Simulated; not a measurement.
A set of 12 reactions (germylene extrusion), with CCSD(T)/CBS values in kJ/mol:

```csv
reaction,ΔE
`C#[C][Ge]([F])([F])[F]` → `[F][Ge][F]` + `C#CF`,253.6
`[Cl][GeH]([Cl])[GeH3]` → `[Cl][GeH3]` + `[Cl][GeH]`,151.6
`C[NH][GeH]([Cl])[O]C` → `C[O][Ge][Cl]` + CH₃NH₂,52.9
`[CH3][GeH]([Cl])[I]` → `ClI` + `[CH3][GeH]`,405.7
`C#[C][GeH2][F]` → `C#C` + `[F][GeH]`,133.4
`C#[C][GeH2][F]` → `C#CF` + `[GeH2]`,385.9
`C[O][GeH]([F])[S]C` → `C[O][Ge][S]C` + H–F,110.1
`[CH3][GeH]([Cl])[I]` → `[CH3][Ge][Cl]` + HI,195.8
`[NH2][GeH2][F]` → H–F + `[NH2][GeH]`,155.0
`[CH3][GeH]([Cl])[I]` → `CI` + `[Cl][GeH]`,245.3
`[Cl][GeH2][Br]` → HCl + `[GeH][Br]`,179.2
`[F][GeH2][C](F)(F)F` → `FC(F)F` + `[F][GeH]`,66.2
```

Gas-phase electronic energies from the program, PBE0-D4/def2-TZVP geometries. CBS: MP2 limit from def2 TZ/QZ plus the TZ coupled-cluster correction, frozen cores. This one scheme is used for every species. Functionals use def2-TZVPP. B3LYP here is the variant with VWN-RPA as its local correlation; programs differ in this. def2 core potentials past Kr. For Br, Ge, I outer-core shells are correlated without core-valence functions, which leaves a few kJ/mol of doubt a bond. Scalar relativity is left out up to krypton. Each species was taken in one conformer, which may not be the lowest.

(1) Give the mean, mean absolute and largest difference (level minus CCSD(T)/CBS, kJ/mol) for: PBE-D4, r2SCAN-D4, PBE0-D4, B3LYP-D4, ωB97M-V, B2PLYP, PBE, r2SCAN, PBE0, HF/def2-TZVPP, HF/def2-QZVPP, SCS-MP2/def2-QZVPP, MP2/CBS(def2), CCSD/CBS(def2). (An estimate is asked.)

The largest T1 diagnostic in the set is 0.015, for `[F][Ge][F]` (customary mark 0.02).

CCSD(T)/CBS is a level of theory with its own doubt, and the functionals carry their triple-zeta basis error, so these figures describe this set and don't rank the functionals.

Answers

(1) Computed: 
```tsv
level	mean	mean absolute	largest
PBE-D4	-15.5	15.5	-47.3
r2SCAN-D4	9.4	10.2	18.3
PBE0-D4	2.3	8.3	-18.5
B3LYP-D4	-20.1	20.1	-38.4
ωB97M-V	-7.8	8.9	-23.2
B2PLYP	-9.1	9.4	-16.3
PBE	-23.1	23.1	-54.7
r2SCAN	7.4	9.1	15.7
PBE0	-4.4	5.8	-24.8
HF/def2-TZVPP	-4.4	13.4	-30.5
HF/def2-QZVPP	-5.6	14.8	-32.2
SCS-MP2/def2-QZVPP	9.7	9.7	17.4
MP2/CBS(def2)	16.5	16.5	32.2
CCSD/CBS(def2)	-1.9	2.6	-4.4
```

Wall-clock times of runs on species here (2 to 14 atoms): PBE-D4/def2-TZVPP single point (29 runs), 0.2 to 3.6 s each on 2 to 4 threads, plus one NVIDIA H100 GPU for 2 of the runs; r2SCAN-D4/def2-TZVPP single point (29 runs), 0.5 to 4.6 s each on 2 to 4 threads, plus one NVIDIA H100 GPU for 2 of the runs; PBE0-D4/def2-TZVP relaxation (29 runs), 0.65 to 35 s each on 2 to 4 threads, plus one NVIDIA H100 GPU for 2 of the runs; PBE0-D4/def2-TZVP vibrational analysis (27 runs), 1.2 s to 2.6 min each on 2 to 4 threads. They ran on various AMD EPYC, Arm Neoverse and Intel Xeon processors (where recorded). Some hosts and some GPUs were shared with other jobs. The program was a development build.
